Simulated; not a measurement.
Reading a saddle point

A first-order saddle point of CH3BClFO, singlet, PBE0-D4/def2-TZVP, with one imaginary mode of 1016i cm⁻¹:

```
atom    x (Å)    y (Å)    z (Å)
  B1  -0.0034  -0.7817  -0.0135
  F2   0.0317  -0.4352  -1.6723
  O3  -1.1017  -0.3318   0.6235
  C4  -0.1108   0.7450   0.4643
  H5   0.3262   0.3681  -1.0046
 Cl6   0.9984  -2.1788   0.2623
  H7  -0.5473   1.6075  -0.0427
  H8   0.4069   1.0069   1.3829
```

Computed with an electronic-structure code (basis: def2-TZVPP and def2-QZVPP); correlated methods freeze the cores. Extrapolation: Hartree–Fock as exp(−7.88 √X), correlation as X^−2.97.

(1) Which contacts change along the imaginary mode, and what lies on either side? (A judgement: the text doesn't fix the answer.)

(2) Which side is lower, and how far does the saddle lie above each? (An estimate is asked for; the value comes from the calculation.)

No T1 diagnostic of these runs exceeds 0.013.

Results:

(1) The calculation gives: The step is CH₃BClFO ([CH3][O][B]([F])[Cl]) → CH₂BClO ([Cl][B]1[CH2][O]1) + HF, with the molecules in contact on both sides. Shortening one way: B1–C4, F2–H5; lengthening the same way: B1–F2, C4–H5.
| pair | one side (Å) | saddle (Å) | other side (Å) |
| --- | --- | --- | --- |
| B1–C4 | 2.42 | 1.60 | 1.50 |
| F2–H5 | 2.38 | 1.09 | 0.93 |
| B1–F2 | 1.33 | 1.69 | 3.55 |
| C4–H5 | 1.09 | 1.58 | 3.54 |

(2) The calculation gives: The side with B1–F2, C4–H5 short is lower by 70.81 kcal/mol; the saddle lies 93.16 kcal/mol above it and 22.34 kcal/mol above the other (CCSD(T) at an estimated basis limit (MP2 extrapolated from triple and quadruple zeta, plus CCSD(T) − MP2 in triple zeta); electronic energies).

Labels in which every atom is bracketed show which atoms are joined, not bond orders.

For scale, one of the runs: CCSD(T)/def2-TZVPP, 208 basis functions (an equivalent command: `dft run in.yaml --threads 4`). The run took 55 s on 4 CPU threads (shared host), with 3 GiB of host memory at its peak.
